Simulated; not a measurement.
Values are calculated unless marked as measured or tabulated.
Isoelectronic series with 33 electrons, all held in the configuration [Ar] 3d10 4s2 4p3, which need not be the ground one along the series. Code: a radial shooting solver on a logarithmic mesh with Libxc functionals. Model: Dirac Kohn-Sham, PBE, spin-unpolarised, spherical densities, point nucleus; open shells fill j = l - 1/2 first. Total energies (hartree) and orbital eigenvalues (eV):

| ion | E (hartree) | 4p3/2 | 4p1/2 | 4s1/2 | 3d5/2 |
|---|---|---|---|---|---|
| Ac56+ | -23298.5394 | -3448.132 | -3713.025 | -3851.422 | -6201.209 |
| Th57+ | -23929.4309 | -3561.690 | -3843.147 | -3984.658 | -6397.565 |
| Pa58+ | -24571.8385 | -3677.149 | -3976.052 | -4120.729 | -6596.934 |
| U59+ | -25225.9946 | -3794.516 | -4111.787 | -4259.687 | -6799.317 |
| Np60+ | -25892.1442 | -3913.797 | -4250.406 | -4401.586 | -7004.711 |
| Pu61+ | -26570.5461 | -4034.998 | -4391.961 | -4546.482 | -7213.118 |
| Am62+ | -27261.4734 | -4158.125 | -4536.511 | -4694.435 | -7424.536 |
| Cm63+ | -27965.2153 | -4283.182 | -4684.115 | -4845.509 | -7638.965 |

Cost: 8 timed runs behind this needed 0.1 to 0.11 s of wall time each (median 0.11 s), on one thread (processor not recorded).
